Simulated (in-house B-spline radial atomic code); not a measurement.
A calculation on Hs²⁺ (with a hole in an inner shell): its settings, and results tabulated from the run. Method: Dirac-Hartree-Fock, average of the jj configuration, Fermi nucleus of rms radius 5.96664 fm. Calculated with a B-spline radial code for spherical atoms.

In the input, a minus or plus after the letter marks the j = l - 1/2 or j = l + 1/2 subshell.

Command:
```bash
python run_scf.py task.json out
```
Settings (nuclear radius in fm, mass in u):
```
Z                108
configuration    1s2 2s2 2p6 3s2 3p6 3d10 4s2 4p6 4d10 4f14 5s2 5p6 5d10 5f14 6s2 6p-1 6p+4 6d5 7s2
hamiltonian      dirac
method           hf
spin_polarised   False
nucleus          fermi
rms_radius       5.96664
atomic_mass      269.13365
speed_of_light   137.035999084
```

Output (hartree, bohr):
```
 radial grid: 80 intervals, B-splines of order 8, outer radius 60 bohr

 iter        energy (Eh)    residual
    1      -42826.511345    3.50e+00
    2      -42833.467557    2.96e-01
    3      -42833.913251    1.09e-01
    4      -42833.966200    4.33e-02
    5      -42833.973060    9.60e-03
    6      -42833.973775    9.71e-04
    7      -42833.973784    8.47e-05
    8      -42833.973784    5.74e-05
    9      -42833.973784    5.75e-06
   10      -42833.973784    5.97e-07

 total energy                    -42833.97378
 kinetic                           58744.6934
 electron-nucleus                -116332.7095
 electron-electron                 14754.0423

 first-order corrections (not in the total)
   Gaunt                            76.8000
   retardation                      -7.8629
   frequency dependence             -2.1652
   self-energy                      71.5237
   Uehling                         -23.7336
   Wichmann-Kroll                    1.4661
   recoil                            0.0442

 orbital      occ     eigenvalue          <r>       <r^2>       <1/r>     <1/r^3>     <1/r^2>       r_max    small
 1s1/2      2.000     -6413.1141    0.0105182 0.000160044     169.803           -     91866.4    0.005813  1.88e-01
 2s1/2      2.000     -1289.0464    0.0431783  0.00228785     44.8629           -     17336.8     0.03713  4.58e-02
 2p1/2      2.000     -1250.7423    0.0339245  0.00150224     45.1512           -        6110     0.02487  4.63e-02
 2p3/2      4.000      -925.9385    0.0465672  0.00264979     27.5088     64210.2     1047.41     0.03613  3.59e-02
 3s1/2      2.000      -346.1217     0.113815   0.0150133      15.872           -     4214.45      0.1063  1.61e-02
 3p1/2      2.000      -328.1745     0.105723   0.0132172     15.8448           -     1570.93     0.09719  1.61e-02
 3p3/2      4.000      -249.7266     0.128181    0.019167     11.1669     17182.3     275.316       0.119  1.30e-02
 3d3/2      4.000      -222.2770     0.109631   0.0141255     11.0462     3090.01     155.287     0.09038  1.29e-02
 3d5/2      6.000      -208.3433     0.115871   0.0156521     10.2929     2127.93      130.38     0.09586  1.22e-02
 4s1/2      2.000       -99.2733     0.244616   0.0677583      6.7597           -     1207.53      0.2356  6.16e-03
 4p1/2      2.000       -90.6583     0.240716   0.0661843     6.66534           -     448.744      0.2303  6.07e-03
 4p3/2      4.000       -68.4356      0.28131   0.0900087     5.10872     4975.75     81.6094        0.27  4.96e-03
 4d3/2      4.000       -55.0850     0.273484   0.0861918     4.93156     870.586     44.8131      0.2564  4.72e-03
 4d5/2      6.000       -51.3411     0.284727   0.0931918     4.66341     579.723     37.7874       0.267  4.46e-03
 4f5/2      6.000       -33.8059     0.264842   0.0810306     4.43319     154.703     23.5659      0.2199  4.09e-03
 4f7/2      8.000       -32.7355     0.270103   0.0841262     4.33338     141.251     22.3901      0.2244  3.99e-03
 5s1/2      2.000       -26.0966     0.491436    0.270156     3.07138           -     343.389      0.4736  2.21e-03
 5p1/2      2.000       -22.2766     0.502869    0.284197     2.95764           -     123.049      0.4803  2.10e-03
 5p3/2      4.000       -16.1979     0.583012    0.381443     2.37539     1328.96      22.768      0.5553  1.67e-03
 5d3/2      4.000       -10.5824     0.623546    0.440745     2.16541     206.543     11.5129      0.5785  1.44e-03
 5d5/2      6.000        -9.6900     0.650242    0.479097     2.05388     134.118      9.6532      0.6014  1.34e-03
 5f5/2      6.000        -3.0775     0.781987    0.714082     1.65973     24.9525     4.61168      0.6625  9.18e-04
 5f7/2      8.000        -2.9166     0.802432     0.75254     1.61356     22.1826     4.31704      0.6767  8.76e-04
 6s1/2      2.000        -5.3046      1.03129     1.18741     1.34379           -     80.3387      0.9603  6.22e-04
 6p1/2      1.000        -4.0141      1.10848     1.37849     1.23917           -     26.5488       1.016  5.44e-04
 6p3/2      4.000        -2.7246       1.3421     2.02082    0.972062     236.783     4.38001       1.208  3.66e-04
 6d3/2      2.000        -1.1543      1.76616      3.5658     0.72607     22.5995     1.50914       1.484  2.06e-04
 6d5/2      3.000        -1.1059      1.84253     3.87484    0.692263      14.543     1.27726       1.554  1.89e-04
 7s1/2      2.000        -1.0205      2.48374     6.89134    0.518023           -     12.3811       2.225  1.11e-04
```

Run time, properties included: 1.4 s on 1 thread of x86-64 server CPU (shared host).

For the Dirac Hamiltonian the kinetic term is c α·p + (β - 1)c².
